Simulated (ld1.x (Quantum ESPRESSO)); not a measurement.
Building the PAW potential for rhodium (Rh) (PBEsol, non-relativistic).

ld1.x (Quantum ESPRESSO) 7.5 was run on this input:

```
&input
   title='Rh', zed=45., rel=0, dft='PBESOL', iswitch=3,
   config='[Kr] 4d7 5s2 5p0',
   nld=3, rlderiv=2.15, eminld=-8.0, emaxld=5.0, deld=0.04
 /
 &inputp
   pseudotype=3, lpaw=.true., tm=.true., lloc=-1, rcloc=1.40,
   nlcc=.true., rcore=1.25,
   which_augfun='BESSEL', rmatch_augfun=1.00,
   file_pseudopw='Rh.UPF', file_wfcaegen='ae.wfc', file_wfcncgen='nc.wfc', file_beta='beta', file_chi='chi', file_wfcusgen='us.wfc'
 /
6
4S  1  0   2.00   0.00  1.30  1.45  0.0
5S  2  0   2.00   0.00  1.30  1.45  0.0
4P  2  1   6.00   0.00  1.50  1.75  0.0
5P  3  1   0.00   0.00  1.50  1.75  0.0
4D  3  2   7.00   0.00  1.45  1.95  0.0
4D  3  2   0.00  -0.30  1.45  1.95  0.0
 &test
   configts(1)='4s2 4p6 4d7 5s2 5p0'
 /
```

Command:

```bash
ld1.x < Rh.in > Rh.out
```

The program printed (shortened: banner, matrices, multipoles, cross overlaps and the repeated all-electron block are left out):

```
Program LD1 v.7.5
     --------------------------- All-electron run ----------------------------

     Rh

     atomic number is 45.00
     dft =PBESOL   lsd =0 sic =0 latt =0  beta=0.20 tr2=1.0E-14
     Exchange-correlation= PBESOL
                           (   1   4  10   8   0   0   0)
     mesh =1233 r(mesh) =  98.82371 a.u. xmin = -7.00 dx = 0.01250
     1 Ry =  13.60569312 eV

     n l     nl                  e(Ry)          e(Ha)          e(eV)
     1 0     1S 1( 2.00)     -1643.7029      -821.8514    -22363.7166
     2 0     2S 1( 2.00)      -234.0416      -117.0208     -3184.2986
     2 1     2P 1( 6.00)      -217.0344      -108.5172     -2952.9033
     3 0     3S 1( 2.00)       -41.8777       -20.9389      -569.7755
     3 1     3P 1( 6.00)       -35.1426       -17.5713      -478.1388
     4 0     4S 1( 2.00)        -5.9300        -2.9650       -80.6817
     4 1     4P 1( 6.00)        -3.8774        -1.9387       -52.7545
     3 2     3D 1(10.00)       -22.7205       -11.3602      -309.1281
     4 2     4D 1( 7.00)        -0.6879        -0.3439        -9.3591
     5 0     5S 1( 2.00)        -0.3712        -0.1856        -5.0506
     5 1     5P 1( 0.00)        -0.1005        -0.0503        -1.3679

     final scf error:  1.9E-15 reached in  40 iterations

     Etot =   -9370.444467 Ry,   -4685.222234 Ha, -127491.391847 eV

     Ekin =    9365.857956 Ry,    4682.928978 Ha,  127428.989179 eV
     Encl =  -22303.989057 Ry,  -11151.994528 Ha, -303461.230522 eV
     Eh   =    3833.984455 Ry,    1916.992227 Ha,   52164.015927 eV
     Exc  =    -266.297821 Ry,    -133.148910 Ha,   -3623.166431 eV

     normalization and overlap integrals

     s(1S/1S) =  1.000000  <r> =   0.0339  <r2> =    0.0015  r(max) =   0.0225
     s(2S/2S) =  1.000000  <r> =   0.1473  <r2> =    0.0255  r(max) =   0.1247
     s(2P/2P) =  1.000000  <r> =   0.1260  <r2> =    0.0193  r(max) =   0.0984
     s(3S/3S) =  1.000000  <r> =   0.4033  <r2> =    0.1859  r(max) =   0.3654
     s(3P/3P) =  1.000000  <r> =   0.3961  <r2> =    0.1821  r(max) =   0.3520
     s(4S/4S) =  1.000000  <r> =   1.0063  <r2> =    1.1475  r(max) =   0.9101
     s(4P/4P) =  1.000000  <r> =   1.0876  <r2> =    1.3558  r(max) =   0.9568
     s(3D/3D) =  1.000000  <r> =   0.3701  <r2> =    0.1635  r(max) =   0.2918
     s(4D/4D) =  1.000000  <r> =   1.4903  <r2> =    2.7172  r(max) =   1.1256
     s(5S/5S) =  1.000000  <r> =   3.2104  <r2> =   11.8726  r(max) =   2.6336
     s(5P/5P) =  1.000000  <r> =   4.5978  <r2> =   25.1861  r(max) =   3.5108

     ------------------------ End of All-electron run ------------------------

     --------------------- Generating PAW atomic setup --------------------

      Generating local potential from pseudized AE potential:
      Matching radius rcloc =   1.4000

      Local pseudo, rcloc= 1.410 Estimated cut-off energy=    12.67 Ry

      Computing core charge for nlcc:

       r > 1.26 : true rho core
       r < 1.26 : rho core = a sin(br)/r    a=   0.12  b=   2.31

      Integrated core pseudo-charge :   0.07
      Wfc-us  4S rcutus= 1.445  Estimated cut-off energy=    25.51 Ry
      Wfc-us  5S rcutus= 1.445  Estimated cut-off energy=    49.15 Ry
      Wfc-us  4P rcutus= 1.765  Estimated cut-off energy=    27.49 Ry
      Wfc-us  5P rcutus= 1.765  Estimated cut-off energy=    50.96 Ry
      Wfc-us  4D rcutus= 1.951  Estimated cut-off energy=    30.77 Ry
      Wfc-us  4D rcutus= 1.951  Estimated cut-off energy=    33.45 Ry

     Required augmentation: BESSEL   radius:    1.000000
     Suggested rho cutoff for augmentation:  98.13 Ry

     Estimated PAW energy = -457.428595 Ryd

     ------------------- End of pseudopotential generation -------------------

     Computing logarithmic derivative in   2.14279
     Computing logarithmic derivative in   2.14279
     Computing the partial wave expansion
     R is outside the sphere for l=    0 j= 0.00
     R is outside the sphere for l=    0 j= 0.00
     R is outside the sphere for l=    1 j= 0.00
     R is outside the sphere for l=    1 j= 0.00
     R is outside the sphere for l=    2 j= 0.00
     R is outside the sphere for l=    2 j= 0.00

     ---------------------- Testing the pseudopotential ----------------------

     Rh

     atomic number is 45.00   valence charge is 17.00
     dft = SLA  PW   PSX  PSC   lsd =0 sic =0 latt =0  beta=0.20 tr2=1.0E-14
     mesh =1233 r(mesh) =  98.82371 xmin = -7.00 dx = 0.01250

     n l     nl             e AE (Ry)        e PS (Ry)    De AE-PS (Ry)
     1 0     4S   1( 2.00)       -5.93000       -5.93000       -0.00000
     2 1     4P   1( 6.00)       -3.87738       -3.87738       -0.00000
     3 2     4D   1( 7.00)       -0.68788       -0.68788       -0.00000
     2 0     5S   1( 2.00)       -0.37121       -0.37121       -0.00000
     3 1     5P   1( 0.00)       -0.10054       -0.10054        0.00000

     eps = 7.5E-15  iter =  4

     Etot =   -9370.444467 Ry,   -4685.222234 Ha, -127491.391847 eV
     Etotps =  -457.428594 Ry,    -228.714297 Ha,   -6223.633082 eV

     Ekin =     295.279935 Ry,     147.639967 Ha,    4017.488177 eV
     Encl =    -671.789132 Ry,    -335.894566 Ha,   -9140.156773 eV
     Ehrt =     185.378424 Ry,      92.689212 Ha,    2522.201945 eV
     Ecxc =    -266.297821 Ry,    -133.148910 Ha,   -3623.166431 eV
     (Ecc =      -0.029221 Ry,      -0.014611 Ha,      -0.397574 eV)

     ---------------------- End of pseudopotential test ----------------------
```

The ghost test of this file was not conclusive. Its overlap operator is not positive definite in a basis up to 400 Ry (lowest eigenvalue p -0.14), so the file is unfit for use: the generalised eigenproblem breaks down once the basis is large enough, and its test numbers describe a broken file.

Generation and configuration tests took about 4.4 s on one core of a shared server CPU.

Transferability test of the new file with ld1.x, input:

```
&input
   title='Rh', zed=45., rel=0, dft='PBESOL', iswitch=2,
   config='[Kr] 4d7 5s2 5p0'
 /
 &test
   file_pseudo='Rh.UPF', nconf=8,
   configts(1)='4s2 4p6 4d7 5s2 5p0',
   configts(2)='4s2 4p6 4d8 5s1 5p0',
   configts(3)='4s2 4p6 4d8 5s0 5p0',
   configts(4)='4s2 4p6 4d7 5s0 5p0',
   configts(5)='4s2 4p6 4d9 5s0 5p0',
   configts(6)='4s2 4p5 4d8 5s1 5p0',
   configts(7)='4s2 4p6 4d5 5s0 5p0',
   configts(8)='4s2 4p6 4d7 5s1 5p0'
 /
```

```bash
ld1.x < Rh.test.in > Rh.test.out
```

Pseudopotential blocks of its output, shortened (energy terms left out):

```
     ---------------------- Testing the pseudopotential ----------------------

     n l     nl             e AE (Ry)        e PS (Ry)    De AE-PS (Ry)
     1 0     4S   1( 2.00)       -5.93000       -5.93000       -0.00000
     2 1     4P   1( 6.00)       -3.87738       -3.87738       -0.00000
     3 2     4D   1( 7.00)       -0.68788       -0.68788       -0.00000
     2 0     5S   1( 2.00)       -0.37121       -0.37121        0.00000
     3 1     5P   1( 0.00)       -0.10054       -0.10054        0.00000

     eps = 6.7E-15  iter =  5

     Etot =   -9370.444468 Ry,   -4685.222234 Ha, -127491.391857 eV
     Etotps =  -457.428595 Ry,    -228.714297 Ha,   -6223.633084 eV

     ---------------------- End of pseudopotential test ----------------------

          ---------------------- Testing the pseudopotential ----------------------

     n l     nl             e AE (Ry)        e PS (Ry)    De AE-PS (Ry)
     1 0     4S   1( 2.00)       -5.64454       -5.64481        0.00027
     2 1     4P   1( 6.00)       -3.60209       -3.60236        0.00028
     3 2     4D   1( 8.00)       -0.46452       -0.46455        0.00003
     2 0     5S   1( 1.00)       -0.29040       -0.29044        0.00004
     3 1     5P   1( 0.00)       -0.05949       -0.05946       -0.00003

     eps = 6.2E-15  iter = 26

     Etot =   -9370.687928 Ry,   -4685.343964 Ha, -127494.704301 eV
     Etotps =  -457.672081 Ry,    -228.836040 Ha,   -6226.945878 eV
     dEtot_ae =      -0.243460 Ry
     dEtot_ps =      -0.243486 Ry,   Delta E=       0.000026 Ry

     ---------------------- End of pseudopotential test ----------------------

          ---------------------- Testing the pseudopotential ----------------------

     n l     nl             e AE (Ry)        e PS (Ry)    De AE-PS (Ry)
     1 0     4S   1( 2.00)       -6.19634       -6.19662        0.00028
     2 1     4P   1( 6.00)       -4.15581       -4.15605        0.00024
     3 2     4D   1( 8.00)       -1.01279       -1.01279       -0.00001
     2 0     5S   1( 0.00)       -0.74172       -0.74180        0.00008
     3 1     5P   1( 0.00)       -0.43458       -0.43454       -0.00004

     eps = 6.5E-15  iter = 19

     Etot =   -9370.176995 Ry,   -4685.088498 Ha, -127487.752703 eV
     Etotps =  -457.161083 Ry,    -228.580542 Ha,   -6219.993404 eV
     dEtot_ae =       0.267473 Ry
     dEtot_ps =       0.267512 Ry,   Delta E=      -0.000039 Ry

     ---------------------- End of pseudopotential test ----------------------

          ---------------------- Testing the pseudopotential ----------------------

     n l     nl             e AE (Ry)        e PS (Ry)    De AE-PS (Ry)
     1 0     4S   1( 2.00)       -7.17827       -7.17813       -0.00015
     2 1     4P   1( 6.00)       -5.12647       -5.12638       -0.00009
     3 2     4D   1( 7.00)       -1.91653       -1.91648       -0.00005
     2 0     5S   1( 0.00)       -1.38104       -1.38106        0.00002
     3 1     5P   1( 0.00)       -0.98613       -0.98614        0.00001

     eps = 6.3E-15  iter = 47

     Etot =   -9368.723368 Ry,   -4684.361684 Ha, -127467.975093 eV
     Etotps =  -455.707481 Ry,    -227.853740 Ha,   -6200.216138 eV
     dEtot_ae =       1.721100 Ry
     dEtot_ps =       1.721114 Ry,   Delta E=      -0.000013 Ry

     ---------------------- End of pseudopotential test ----------------------

          ---------------------- Testing the pseudopotential ----------------------

     n l     nl             e AE (Ry)        e PS (Ry)    De AE-PS (Ry)
     1 0     4S   1( 2.00)       -5.39445       -5.39486        0.00041
     2 1     4P   1( 6.00)       -3.35944       -3.35977        0.00033
     3 2     4D   1( 9.00)       -0.26776       -0.26774       -0.00002
     2 0     5S   1( 0.00)       -0.21059       -0.21070        0.00011
     3 1     5P   1( 0.00)       -0.01901       -0.01905        0.00003

     eps = 6.5E-15  iter = 37

     Etot =   -9370.801242 Ry,   -4685.400621 Ha, -127496.246011 eV
     Etotps =  -457.785316 Ry,    -228.892658 Ha,   -6228.486533 eV
     dEtot_ae =      -0.356774 Ry
     dEtot_ps =      -0.356722 Ry,   Delta E=      -0.000052 Ry

     ---------------------- End of pseudopotential test ----------------------

          ---------------------- Testing the pseudopotential ----------------------

     n l     nl             e AE (Ry)        e PS (Ry)    De AE-PS (Ry)
     1 0     4S   1( 2.00)       -6.61498       -6.61302       -0.00196
     2 1     4P   1( 5.00)       -4.55420       -4.55288       -0.00132
     3 2     4D   1( 8.00)       -1.32815       -1.32778       -0.00037
     2 0     5S   1( 1.00)       -0.86241       -0.86239       -0.00001
     3 1     5P   1( 0.00)       -0.51994       -0.51993       -0.00001

     eps = 5.1E-15  iter = 29

     Etot =   -9366.625728 Ry,   -4683.312864 Ha, -127439.435253 eV
     Etotps =  -453.610356 Ry,    -226.805178 Ha,   -6171.683307 eV
     dEtot_ae =       3.818740 Ry
     dEtot_ps =       3.818238 Ry,   Delta E=       0.000502 Ry

     ---------------------- End of pseudopotential test ----------------------

          ---------------------- Testing the pseudopotential ----------------------

     n l     nl             e AE (Ry)        e PS (Ry)    De AE-PS (Ry)
     1 0     4S   1( 2.00)       -9.50408       -9.50188       -0.00220
     2 1     4P   1( 6.00)       -7.41607       -7.41407       -0.00201
     3 2     4D   1( 5.00)       -4.05421       -4.05331       -0.00090
     2 0     5S   1( 0.00)       -2.89164       -2.89467        0.00303
     3 1     5P   1( 0.00)       -2.35104       -2.35212        0.00108

     eps = 2.2E-15  iter = 45

     Etot =   -9362.816383 Ry,   -4681.408192 Ha, -127387.606480 eV
     Etotps =  -449.801183 Ry,    -224.900592 Ha,   -6119.856868 eV
     dEtot_ae =       7.628085 Ry
     dEtot_ps =       7.627411 Ry,   Delta E=       0.000673 Ry

     ---------------------- End of pseudopotential test ----------------------

          ---------------------- Testing the pseudopotential ----------------------

     n l     nl             e AE (Ry)        e PS (Ry)    De AE-PS (Ry)
     1 0     4S   1( 2.00)       -6.51317       -6.51312       -0.00005
     2 1     4P   1( 6.00)       -4.46127       -4.46122       -0.00004
     3 2     4D   1( 7.00)       -1.26478       -1.26475       -0.00003
     2 0     5S   1( 1.00)       -0.85295       -0.85295        0.00000
     3 1     5P   1( 0.00)       -0.51586       -0.51586       -0.00000

     eps = 5.7E-15  iter = 34

     Etot =   -9369.837199 Ry,   -4684.918599 Ha, -127483.129540 eV
     Etotps =  -456.821324 Ry,    -228.410662 Ha,   -6215.370752 eV
     dEtot_ae =       0.607269 Ry
     dEtot_ps =       0.607270 Ry,   Delta E=      -0.000001 Ry

     ---------------------- End of pseudopotential test ----------------------
```
